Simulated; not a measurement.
Tc(CF3)(CO)5 (TcC₆O₅F₃). Total charge 0; singlet. Geometry PBE-D4/def2-SVP, basis def2-TZVP.

| atom | x (Å) | y (Å) | z (Å) |
| --- | --- | --- | --- |
| Tc1 | 0.0678 | -0.4359 | -0.0375 |
| C2 | -0.2576 | 1.7558 | 0.1329 |
| F3 | 0.2984 | 2.2896 | 1.2666 |
| F4 | -1.5886 | 2.0828 | 0.1959 |
| F5 | 0.2493 | 2.4895 | -0.9033 |
| C6 | 0.3269 | -2.3997 | -0.1526 |
| O7 | 0.4741 | -3.5461 | -0.2153 |
| C8 | 1.0989 | -0.0894 | -1.7083 |
| O9 | 1.6928 | 0.1310 | -2.6710 |
| C10 | -0.9918 | -0.5473 | 1.6509 |
| O11 | -1.6056 | -0.5862 | 2.6257 |
| C12 | -1.6167 | -0.4844 | -1.1066 |
| O13 | -2.5880 | -0.4947 | -1.7268 |
| C14 | 1.7377 | -0.1684 | 1.0214 |
| O15 | 2.7024 | 0.0035 | 1.6279 |

| run | HOMO (eV) | LUMO (eV) |
| --- | --- | --- |
| A | -7.89 | -2.83 |
| B | -8.38 | -2.36 |
| C | -7.08 | -3.24 |
| D | -7.39 | -3.17 |
| E | -7.35 | -3.08 |

In the def2 sets Tc takes a core potential; there is no spin–orbit coupling.

Task: The runs used B97M-V, PBE, PBE0, r2SCAN, r2SCANh. Estimate which is which.

Result: A r2SCANh (10 % exact exchange); B PBE0 (25 % exact exchange); C PBE (0 % exact exchange); D r2SCAN (0 % exact exchange); E B97M-V (0 % exact exchange). Exact exchange lowers occupied and raises empty levels; among semilocal functionals meta-GGAs tend to open the gap a little, and such runs are hard to tell apart. The gap grows from 3.84 eV (PBE) to 6.02 eV (PBE0).

Time and hardware: 5 timed runs behind this (inputs of 15 atoms) needed 19 to 70 s of wall time each (median 56 s), on 4 threads of Intel Xeon at 2.5 GHz. Of these: PBE-D4/def2-TZVP single point, 19 s; B97M-V/def2-TZVP single point, 67 s. This isn't a like-for-like benchmark. The hosts were shared, so the times are rough. The program was a development build.
